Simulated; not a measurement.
Co(CCH)(CO)4 (C6HCoO4), relaxed as a singlet with RKS PBE-D4/def2-SVP, starting from the GFN2-xTB geometry. Force threshold 0.03 eV/Å.

Start:

Cartesian coordinates in Å:
```
Co -0.226 -0.197 -0.551
C 0.451 0.391 1.099
C 0.882 0.765 2.159
H 1.261 1.095 3.084
C -0.865 -0.753 -2.093
O -1.278 -1.112 -3.091
C -0.481 1.583 -0.722
O -0.558 2.716 -0.646
C -1.322 -1.074 0.582
O -1.909 -1.537 1.441
C 1.474 -0.792 -0.681
O 2.569 -1.086 -0.581
```

```json
{"step": "1", "energy (eV)": "-52016.3885", "largest force component (eV/Å)": "2.326", "SCF passes": "32"}
{"step": "2", "energy (eV)": "-52016.5460", "largest force component (eV/Å)": "0.282", "SCF passes": "24"}
{"step": "3", "energy (eV)": "-52016.5694", "largest force component (eV/Å)": "0.306", "SCF passes": "24"}
{"step": "4", "energy (eV)": "-52016.5858", "largest force component (eV/Å)": "0.319", "SCF passes": "23"}
{"step": "5", "energy (eV)": "-52016.5902", "largest force component (eV/Å)": "0.126", "SCF passes": "23"}
{"step": "6", "energy (eV)": "-52016.5906", "largest force component (eV/Å)": "0.066", "SCF passes": "25"}
{"step": "7", "energy (eV)": "-52016.5907", "largest force component (eV/Å)": "0.003", "SCF passes": "16"}
```

Force components are those of the run's own axes.

End:

```
atom   x (Å)   y (Å)   z (Å)
 Co1  -0.191  -0.166  -0.465
  C2   0.495   0.429   1.201
  C3   0.939   0.814   2.280
  H4   1.330   1.153   3.230
  C5  -0.836  -0.725  -2.027
  O6  -1.253  -1.088  -3.039
  C7  -0.489   1.591  -0.734
  O8  -0.655   2.726  -0.848
  C9  -1.338  -1.089   0.574
 O10  -2.043  -1.655   1.291
 C11   1.479  -0.803  -0.689
 O12   2.563  -1.188  -0.775
```

By distances, no bond broke or formed. The bond that changes most is C3–H4, from 1.05 to 1.08 Å (atoms count from 1).

No frequencies were taken in this run, so the end may be a saddle point.

It took 13 s on 2 threads of AMD EPYC 7R13 on a shared host and a share (18 GiB) of an NVIDIA H100 80GB HBM3, peak host memory 0.87 GiB.
